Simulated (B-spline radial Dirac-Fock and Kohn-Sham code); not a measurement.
The computed values come from a radial atomic solver: Dirac-Fock ΔSCF + Breit + QED. The model has no electron correlation.

Question: Identify the element and charge state from the binding energies below (tabulated ground configuration; the least bound level is included).

| level | binding energy (eV) |
| --- | --- |
| L1 | 23164.2 |
| L3 | 18107.1 |
| M1 | 5992.4 |
| M4 | 4025.4 |
| N3 | 1181.9 |
| N4 | 904.3 |
| O6,7 | 48.11 |

Answer: Pu⁴⁺: Z = 94 with 90 electrons, [Rn] 5f4.

Question: Identify the element and charge state from the binding energies below (tabulated ground configuration; the least bound level is included).

```
level  binding energy (eV)
   1s              98022.9
2p1/2              19080.2
2p3/2              16508.1
3d5/2               5008.2
4p1/2               2838.1
4p3/2               2646.6
   4d               2416.3
```

Answer: At⁴⁶⁺: Z = 85 with 39 electrons, [Kr] 4d3. The hydrogen-like estimate √(E/Ry) = 84.9 for the K level lies 0.1 below Z (screening lowers it, relativity raises it); the outermost level, at 2416.3 eV, fixes the charge.
